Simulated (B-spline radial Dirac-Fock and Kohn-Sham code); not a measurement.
Run log: Rn⁵⁺

ΔSCF core binding energies without Breit or QED terms, calculated with a radial atomic solver.

Input (task.json):

```json
{"items": [{"Z": 86, "q": 5, "cfg": [[1, 0, 2], [2, 0, 2], [2, 1, 6], [3, 0, 2], [3, 1, 6], [3, 2, 10], [4, 0, 2], [4, 1, 6], [4, 2, 10], [4, 3, 14], [5, 0, 2], [5, 1, 6], [5, 2, 10], [6, 0, 2], [6, 1, 1]], "A": 222, "rrms": 5.6915, "do": "settings", "holes": ["K", "L3", "M5"],
  "settings": [{"rel": "dirac", "method": "hf", "nuc": "gauss", "radius_factor": 1.0, "rmax": 30.0, "h": 0.18, "order": 8, "points": 10, "c_factor": 1.0, "maxit": 60, "damp": 0.5, "ndamp": 3, "tol": 1e-08}]}]}
```

Command: `python xray2_run.py task.json out`

Ground-state iterations:

```
iter   energy (Ha)        error
   1   -23590.74256006  1.64e+00
   2   -23595.91354758  1.67e-01
   3   -23596.43736649  5.27e-02
   4   -23596.48324449  1.88e-02
   5   -23596.49072205  4.17e-03
   6   -23596.49118025  8.89e-04
   7   -23596.49120000  2.81e-04
   8   -23596.49120215  4.15e-05
   9   -23596.49120219  1.52e-06
  10   -23596.49120219  1.73e-07
```

The ground state converged in 10 iterations, with total energy -23596.49120 Ha, virial ratio 1.84452 and highest orbital energy -58.79 eV. ΔSCF binding energies: K (1s) 99041.9 eV, L3 (2p3/2) 14724.2 eV, M5 (3d5/2) 2957.3 eV.
